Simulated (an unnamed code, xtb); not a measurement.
One start, two levels: SiCl(OH)3, start shape: square pyramidal with the centre at the apex.

```xyz
8

Si     0.1651     0.6902     0.4993
Cl    -0.2202     1.5323    -1.4516
O     -1.6136     0.4736     0.4023
H     -1.9133    -0.1618    -0.2665
O      0.0166    -1.0030     1.0746
H     -0.2832    -1.6384     0.4058
O      1.4752    -0.0868    -0.4496
H      2.3734     0.1936    -0.2143
```
Charge 0, spin multiplicity 1.

With GFN2-xTB (xtb) the first stationary point (minimum) lies 577.5 kJ/mol below the start; the intended bonds are there, in a shape that is tetrahedral; point group C3.

### Question
What does PBE0/def2-TZVP, restricted (unnamed code) give from the same start?

### Answer
The same connectivity: the first stationary point (minimum) lies 784.0 kJ/mol below the start; the intended bonds are there, in a shape that is tetrahedral; point group C1.
Bond lengths (Å): Si1–Cl2 2.043, Si1–O3 1.623, Si1–O5 1.629, Si1–O7 1.622, O3–H4 0.959, O5–H6 0.958, O7–H8 0.959; angles (°): Cl2–Si1–O3 113.0, Cl2–Si1–O5 108.5, Cl2–Si1–O7 105.1, O3–Si1–O5 107.0, O3–Si1–O7 108.3, O5–Si1–O7 115.1, Si1–O3–H4 117.3, Si1–O5–H6 117.8, Si1–O7–H8 116.9. PBE0: Another start of this set ends 1.87 kJ/mol lower at this level (tetrahedral; that end against this one: another conformation, Cl–Si–O–H torsions 54/55° against 42/80/162°; C3). Bonds are judged by distance (1.2 times the sum of covalent radii, 1.32 for bridging hydrogen, 1.5 where pieces are held stiffly; atoms across a flat four-ring of two O, N, S or halogen bridges, and doubly bridged s-block atoms, are not joined).
